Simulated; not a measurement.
The gradient vanishes at this geometry of CH8OSi2 (drawn as OC[SiH2][SiH3]) (point group C1).

```xyz
12

O      1.5696    -0.2526    -1.2354
C      1.5305     0.1208     0.1502
Si    -0.1237    -0.4862     0.8807
Si    -1.9418     0.2715    -0.4005
H      2.4153     0.0508    -1.6073
H      2.3645    -0.3293     0.7223
H      1.5960     1.2178     0.2842
H     -0.1328    -1.9824     0.9582
H     -0.2194     0.0502     2.2790
H     -3.2292    -0.0416     0.2988
H     -1.8612     1.7564    -0.5821
H     -1.9677    -0.3753    -1.7481
```
Charge 0, spin multiplicity 1.

**Question.** A frequency calculation with PBE/def2-TZVP, restricted follows. What does it show?

**Answer.** Minimum. Harmonic wavenumbers (cm⁻¹): 59, 97, 124, 244, 266, 352 (the lowest ones). Another start of this set ends 0.26 kcal/mol lower at this level (same bonds; that end against this one: another conformation, O–C–Si–Si torsions 177° against 53°; C1).
